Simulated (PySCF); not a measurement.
# Hg(II) with different ligands

Computed with PySCF 2.14.0, PBE0, def2-SVP on the ligands, density fitting, scalar-relativistic core potentials, no spin-orbit coupling, vacuum. The metal has def2-SVP with ECP60. Each complex is relaxed within the symmetry of a template of the same shape. Distances are means of the shortest metal–ligand contacts, charges and spins Mulliken's; removal energies are rigid, with the ligand's formal charge and no counterpoise, so too large; for an anion taken off a cation in vacuum most of it is the attraction of opposite charges, and multiply charged cations can part far more cheaply with an electron moved from ligand to metal. Ligands: NC cyanide bound by N.

```tsv
complex	point group	M–first ligand (Å)	charge on M (e)	HOMO–LUMO gap (eV)	removal of one first-named ligand (eV)	strongest infrared band, degenerate modes summed (cm⁻¹)	unstable modes (below −25 cm⁻¹)
[Hg(OH)3]−	C1	2.120	0.36	4.86	5.73	–	1
[Hg(NC)3]−	D3h	2.119	0.86	6.73	3.78	2212	0
[Hg(CH3)3]−	C3	2.271	0.33	5.85	3.60	3005	0 (lowest -24 cm⁻¹, within noise)
[Hg(CN)3]−	D3h	2.149	0.76	6.94	4.02	251	0
```

**Question.** A further member has point group C3h, M–first ligand (Å) 2.504, charge on M (e) 0.24, HOMO–LUMO gap (eV) 5.49, removal of one first-named ligand (eV) 3.58, strongest infrared band, degenerate modes summed (cm⁻¹) 256, unstable modes (below −25 cm⁻¹) 0. Which complex is it?

**Answer.** [Hg(SH)3]−. This is one of several that fit.

Members with unstable modes aren't minima as they stand: saddle points kept by symmetry or, where the modes are soft, flat surfaces and noise. Moved off a saddle point of the template and relaxed again: [Hg(OH)3]−, [Hg(SH)3]−, [Hg(CH3)3]−. One start shape was tried for each, so a minimum needn't be the lowest isomer.

Time and hardware: 20 timed runs behind this (inputs of 7 to 13 atoms) took 0.7 s to 1.9 min of wall time each (median 20 s), on 2 threads of various AMD EPYC, Arm Neoverse and Intel Xeon processors. The hosts were shared with other jobs.
